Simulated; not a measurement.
Polarisabilities and homonuclear dispersion coefficients (atomic units). Code: a radial shooting solver on a logarithmic mesh with Libxc functionals. Model: scalar-relativistic Kohn-Sham, LB94 model potential, spin-polarised, spherical densities, finite nucleus; open shells are filled with parallel spins first (spin-orbit coupling, left out, can overturn this in heavy ions); Fermi nuclear charge, rms radius of each element as measured or else 0.836 A^(1/3) + 0.57 fm. Response by self-consistent Sternheimer equations with the Hartree and adiabatic LDA kernel, the relativistic mass of each level held fixed and spin-orbit coupling left out. For heavy and open-shell atoms this level of theory can miss by tens of per cent. "Uncoupled" leaves out the induced potential. Quadrupole and octupole values are given only where no p, d or f shell is open.

species      configuration  alpha1 (bohr^3)  alpha1, uncoupled  alpha2 (bohr^5)  alpha3 (bohr^7)     C6     C8  recommended alpha1
Br       [Ar] 3d10 4s2 4p5            20.37              31.16                -                -  161.1      -            21 +/- 1
Cu3+              [Ar] 3d8            1.561              1.928                -                -  3.643      -                   -
Ho           [Xe] 4f11 6s2            109.3              194.7                -                -   1404      -          165 +/- 10
Kr2+     [Ar] 3d10 4s2 4p4            7.340              11.50                -                -  36.07      -                   -
Pm+           [Xe] 4f5 6s1            64.94              94.84                -                -  551.8      -                   -
Co2+              [Ar] 3d7            3.219              4.047                -                -  9.197      -                   -
Al2+              [Ne] 3s1            11.70              13.79            33.57            186.5  28.97  550.3                   -
Sb       [Kr] 4d10 5s2 5p3            43.88              66.52                -                -  467.3      -            43 +/- 2
Pa2+          [Rn] 5f2 6d1            19.75              31.56                -                -  153.7      -                   -

Recommended values: Schwerdtfeger and Nagle, table of static dipole polarisabilities (2023 update), measured or computed.

Cost: 9 timed runs behind this needed 0.48 to 5.6 s of wall time each (median 2.4 s), on one thread (processor not recorded).
